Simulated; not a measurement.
Two structures of CH10FNSi2Zn, closed shell, reached by relaxing down either side of one saddle point (PBE0-D4/def2-TZVP). Energies are electronic, without zero-point energy. Basis: def2-TZVPP and def2-QZVPP; cores frozen in the correlated methods. The 3s and 3p shells of Cu and Zn are frozen; filled d shells are correlated. Extrapolation: Hartree–Fock as exp(−7.88 √X), correlation as X^−2.97. First:

```xyz
16
angstrom
Zn 0.3466 -0.7994 -0.3047
C 1.2089 -2.4809 -0.7188
N -0.5641 0.7912 -0.0782
Si -1.5859 1.2670 -1.3739
Si -0.4208 1.7662 1.3319
H 2.0808 -1.6532 1.7406
F 1.6652 -0.8502 1.9336
H 2.2968 -2.3739 -0.7524
H 0.9554 -3.2509 0.0157
H 0.8891 -2.8479 -1.6962
H -1.4991 0.2272 -2.4448
H -1.1927 2.5718 -1.9798
H -3.0181 1.3851 -0.9754
H 0.9712 2.2527 1.5478
H -1.3083 2.9575 1.1868
H -0.8249 1.0376 2.5674
```

Second:

```csv
atom,x (Å),y (Å),z (Å)
Zn1,1.3593,0.0427,0.8696
C2,0.5163,-2.5894,-0.5038
N3,-0.0393,1.0474,0.2899
Si4,-0.4095,1.0926,-1.3943
Si5,-0.9665,1.8917,1.4759
H6,1.3588,-2.6118,0.1905
F7,2.7367,-0.8367,1.4823
H8,0.7756,-2.0119,-1.3926
H9,0.2876,-3.6112,-0.8061
H10,-0.3680,-2.1603,-0.0292
H11,0.7777,0.6304,-2.1672
H12,-0.7553,2.4792,-1.8131
H13,-1.5552,0.2104,-1.7528
H14,-0.9528,3.3621,1.2435
H15,-2.3896,1.4505,1.4909
H16,-0.3755,1.6142,2.8163
```

Task: Which bonds change from the first to the second?

Result: CH₉NSi₂Zn ([CH3][Zn][N]([SiH3])[SiH3]) + HF → ZnSi₂NH₆F ([F][Zn][N]([SiH3])[SiH3]) + CH₄; bonds formed: Zn1–F7, C2–H6; bonds broken: Zn1–C2, H6–F7.

Task: Give the saddle point's structure and its height above each. (To be estimated.)

Result: The calculation gives: 16.28 kcal/mol above the first and 34.93 kcal/mol above the second (CCSD(T) at an estimated basis limit (MP2 extrapolated from triple and quadruple zeta, plus CCSD(T) − MP2 in triple zeta)).
| atom | x (Å) | y (Å) | z (Å) |
| --- | --- | --- | --- |
| Zn1 | 0.4905 | -0.6478 | 0.3201 |
| C2 | 1.1871 | -2.4490 | -0.5256 |
| N3 | -0.4706 | 0.9055 | 0.1180 |
| Si4 | -1.1956 | 1.1948 | -1.4147 |
| Si5 | -0.6030 | 1.9931 | 1.4500 |
| H6 | 1.4867 | -2.0769 | 0.7885 |
| F7 | 1.5562 | -1.4905 | 1.8230 |
| H8 | 1.6850 | -2.0203 | -1.3989 |
| H9 | 1.8038 | -3.3046 | -0.2264 |
| H10 | 0.2231 | -2.8708 | -0.8190 |
| H11 | -0.8759 | 0.0467 | -2.3141 |
| H12 | -0.6870 | 2.4400 | -2.0571 |
| H13 | -2.6787 | 1.3147 | -1.3270 |
| H14 | -0.0178 | 3.3272 | 1.1321 |
| H15 | -2.0260 | 2.2169 | 1.8346 |
| H16 | 0.1223 | 1.4211 | 2.6164 |

The T1 diagnostic stays at or below 0.015.

Labels in which every atom is bracketed show which atoms are joined, not bond orders.

For scale, one of the runs: CCSD(T)/def2-TZVPP, 381 basis functions, launched by `dft run in.yaml --threads 4 --pin off --events-out ev --progress --plain --max-ram 46080MiB --backend cuda --devices 0, --max-vram 37GiB`. The run took 13 s on 4 CPU threads of an AMD EPYC 7R13 and a share of one NVIDIA H100 (shared host), with 0.92 GiB of host memory at its peak.
